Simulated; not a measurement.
```yaml
crystal:
  periodic: [false, false, false]
  atoms:
    - {symbol: N, position_ang: [3.345080, 5.048846, -0.043426]}
    - {symbol: C, position_ang: [2.696037, 4.070162, -0.048322]}
    - {symbol: C, position_ang: [1.904665, 2.876353, -0.059716]}
    - {symbol: C, position_ang: [2.589780, 1.644175, -0.064997]}
    - {symbol: C, position_ang: [4.028828, 1.517355, -0.065252]}
    - {symbol: C, position_ang: [4.301253, 0.173749, -0.064550]}
    - {symbol: C, position_ang: [3.025249, -0.503565, -0.063824]}
    - {symbol: N, position_ang: [1.986809, 0.403895, -0.076113]}
    - {symbol: C, position_ang: [2.874169, -1.905277, -0.056904]}
    - {symbol: C, position_ang: [4.068029, -2.696563, -0.044637]}
    - {symbol: N, position_ang: [5.047000, -3.345167, -0.039009]}
    - {symbol: C, position_ang: [1.641982, -2.590380, -0.062031]}
    - {symbol: C, position_ang: [1.515170, -4.029426, -0.060970]}
    - {symbol: C, position_ang: [0.171567, -4.301863, -0.059982]}
    - {symbol: C, position_ang: [-0.505755, -3.025860, -0.060567]}
    - {symbol: N, position_ang: [0.401704, -1.987428, -0.073837]}
    - {symbol: C, position_ang: [-1.907474, -2.874788, -0.054033]}
    - {symbol: C, position_ang: [-2.698779, -4.068615, -0.040124]}
    - {symbol: N, position_ang: [-3.347532, -5.047477, -0.033042]}
    - {symbol: C, position_ang: [-2.592591, -1.642622, -0.061510]}
    - {symbol: C, position_ang: [-4.031640, -1.515800, -0.061972]}
    - {symbol: C, position_ang: [-4.304055, -0.172190, -0.064129]}
    - {symbol: C, position_ang: [-3.028038, 0.505117, -0.064738]}
    - {symbol: N, position_ang: [-1.989614, -0.402374, -0.075145]}
    - {symbol: C, position_ang: [-2.876963, 1.906844, -0.060475]}
    - {symbol: C, position_ang: [-4.070790, 2.698199, -0.050025]}
    - {symbol: N, position_ang: [-5.049563, 3.347112, -0.046018]}
    - {symbol: C, position_ang: [-1.644791, 2.591964, -0.066776]}
    - {symbol: C, position_ang: [-1.517962, 4.031020, -0.068281]}
    - {symbol: C, position_ang: [-0.174351, 4.303428, -0.067821]}
    - {symbol: C, position_ang: [0.502948, 3.027418, -0.066191]}
    - {symbol: N, position_ang: [-0.404517, 1.988982, -0.077524]}
    - {symbol: H, position_ang: [4.731065, 2.358518, -0.067315]}
    - {symbol: H, position_ang: [5.275663, -0.327468, -0.065867]}
    - {symbol: H, position_ang: [2.356351, -4.731649, -0.062341]}
    - {symbol: H, position_ang: [-0.329637, -5.276282, -0.060402]}
    - {symbol: H, position_ang: [-4.733882, -2.356967, -0.062252]}
    - {symbol: H, position_ang: [-5.278463, 0.329031, -0.066548]}
    - {symbol: H, position_ang: [-2.359110, 4.733276, -0.070832]}
    - {symbol: H, position_ang: [0.326886, 5.277832, -0.069931]}
    - {symbol: Cr, position_ang: [-0.001391, 0.000979, 0.147679]}
    - {symbol: Cl, position_ang: [-0.001234, 0.003309, 2.331550]}
basis:
  gaussian: {orbitals: 6-31G}
magnetization: {spin_polarized: false, initial_magnetization: 3}
hamiltonian: {xc: {name: LC-wPBE}}
scf: {lower_state_search: off}
```

```sh
$ dft run in.yaml --threads 2 --pin off --events-out ev --progress --plain --max-ram 20480MiB --backend cuda --devices 0, --max-vram 18GiB
```

Shortened log:

```
Functional definition: LC-wPBE
5848 factors; their error is unknown
1672 factors; integrals over basis functions are off by at most 1.8e-5 eV
mean field evaluation 1: about -77800.6447 eV, gradient 1.1e2 eV
mean field evaluation 2: about -77144.7918 eV, gradient 5.0e2 eV
mean field evaluation 4: about -77774.9697 eV, gradient 1.6e2 eV
mean field evaluation 8: about -77832.2734 eV, gradient 1.2e0 eV
mean field evaluation 16: about -77831.8969 eV, gradient 1.1e-2 eV
mean field -77831.89686127 eV, -2860.2694532973 hartree, gradient 7.2e-6 eV, S^2 3.750000; 0 other end points of the search recorded, 0 dependent functions left out
reference -77831.89686128 eV, -2860.2694532977 hartree; 126, 123 occupied and 220, 223 virtual orbitals, 5848 factors
Total energy: -77831.89686128 eV, -2860.2694532977 hartree
Checks for a lower state left out: stability, starts, cluster_reference, orbital_swaps, neighbouring_geometries, increment
```

Hardware: 2 threads of AMD EPYC 7R13 on a shared host and a share (18 GiB) of an NVIDIA H100 80GB HBM3. Wall time 12 s.

The 6-31G sets use Cartesian d functions. LC-ωPBE has ω = 0.4 bohr⁻¹.

With spin_polarized false and unpaired electrons the run is restricted open-shell.
